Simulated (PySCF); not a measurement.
Screening by computed properties: pick the candidate that meets the target.

All species are isolated and taken at one optimised geometry (atoms past krypton carry core potentials, spin–orbit coupling is left out); the electronic structure was computed with PySCF and density fitting.

The conformers computed, where there is a choice (atom-mapped SMILES and torsion angles):
- `[CH3:1][S@:2](=[O:3])[c:4]1[cH:5][n:6][o:7][cH:8]1`: C1–S2–C4–C5 -72°
- `[CH3:1][C:2](=[O:3])[O:4][c:5]1[cH:6][cH:7][s:8][cH:9]1`: C1–C2–O4–C5 179°, C2–O4–C5–C6 180°

(1) Wanted: static isotropic polarisability above 90 au (CAM-B3LYP/def2-SVPD) and HOMO energy above -9.2 eV (CAM-B3LYP/def2-SVPD), at PBE0-D3(BJ)/def2-SVP geometries. Which candidate meets both?
A. `[S@](C)(=O)c1cnoc1`
B. `CO[SiH2]OC`
C. `[H][In]([H])([H])<-[PH3]`
D. `CC(=O)Oc1ccsc1`
E. `CN[Si](C)(C)C`

Results:

(1) D. Computed values:
```
                 species  static isotropic polarisability  HOMO energy
              CO[SiH2]OC                          59.9 au     -9.45 eV
[H][In]([H])([H])<-[PH3]                          74.8 au     -8.93 eV
      [S@](C)(=O)c1cnoc1                          78.4 au     -8.58 eV
           CN[Si](C)(C)C                          83.8 au     -7.76 eV
          CC(=O)Oc1ccsc1                          93.8 au     -8.06 eV
```

Timing: 5 timed runs behind this (TDDFT CAM-B3LYP/def2-SVPD; inputs of 8 to 19 atoms) needed 20 s to 3.6 min of wall time each (median 1.9 min), on one thread of Arm Neoverse V1 or Intel Xeon at 2.5 GHz (where recorded). Some hosts were shared, so the times are rough.
